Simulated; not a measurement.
Problem. Spin polarisation of the 7s1 shell in Ac2+. Start: [Rn] 7s(up 0.5, down 0.5); electrons of 7s are moved from spin down to spin up, other shells keep equal spins. Calculated with a radial shooting solver on a logarithmic mesh with Libxc functionals: scalar-relativistic Kohn-Sham, r2SCAN, spin-polarised, spherical densities, finite nucleus; meta-GGA in the generalised Kohn-Sham scheme; Fermi nuclear charge, rms radius of each element as measured or else 0.836 A^(1/3) + 0.57 fm. Estimate the energy gained and the exchange splitting at a moment of 0.75 Bohr magnetons.

Solution. At moment 0.75 the spin-polarisation energy is -0.270 eV and the 7s exchange splitting 1.477 eV, that is 1.969 eV per Bohr magneton; E = -I m^2/4 would give I = 1.922 eV.

Run times: of two timed runs behind this, the shorter took 0.36 s of wall time and the longer 0.95 s, on one thread (processor not recorded).
